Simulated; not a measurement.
```yaml
crystal:
  periodic: [false, false, false]
  atoms:
    - {symbol: C, position_ang: [0.127241, 0.881410, 1.866294]}
    - {symbol: C, position_ang: [-0.353135, -0.261210, 0.829100]}
    - {symbol: Si, position_ang: [-0.111044, -0.667766, -0.650982]}
    - {symbol: O, position_ang: [1.285021, 0.470866, -0.847308]}
    - {symbol: O, position_ang: [-1.247592, -0.561994, -1.840718]}
    - {symbol: H, position_ang: [-0.122805, 1.010549, 2.733772]}
    - {symbol: H, position_ang: [0.973699, 1.502146, 1.381594]}
    - {symbol: H, position_ang: [-1.257846, -0.724123, 1.464077]}
    - {symbol: H, position_ang: [0.418181, -2.058619, -0.910304]}
    - {symbol: H, position_ang: [1.839526, 0.261661, -1.928015]}
    - {symbol: H, position_ang: [-1.466999, 0.471505, -1.937435]}
basis:
  gaussian: {orbitals: cc-pVTZ-DK}
hamiltonian: {xc: {name: HF}}
correlation: {active_space: {window: {electrons: 6, orbitals: 2}}}
```

```sh
$ dft run in.yaml --threads 4 --pin off --events-out ev --progress --plain --max-ram 10444MiB
```

Shortened log:

```
Functional definition: HF
1377 factors; integrals over basis functions are off by at most 9.9e-4 eV
mean field evaluation 1: about -14104.8303 eV, gradient 5.0e1 eV
mean field evaluation 2: about -14105.1033 eV, gradient 5.1e1 eV
mean field evaluation 4: about -14110.5601 eV, gradient 4.8e0 eV
mean field evaluation 8: about -14110.6562 eV, gradient 6.0e-1 eV
mean field -14110.65784849 eV, -518.5571113844 hartree, gradient 2.4e-6 eV, S^2 0.000000; 0 other end points of the search recorded, 0 dependent functions left out
reference -14110.65784849 eV, -518.5571113844 hartree; 24, 24 occupied and 214, 214 virtual orbitals, 1377 factors
Error: 6 electrons in 2 orbitals form no window around the highest filled level of the reference
```

Task: What is wrong with this run?

Result: The active space doesn't fit the electrons. The run stopped with an error.

The run that failed lasted 2.1 s of wall time on 4 threads of Arm Neoverse V2. The host was shared, and the program was a development build.
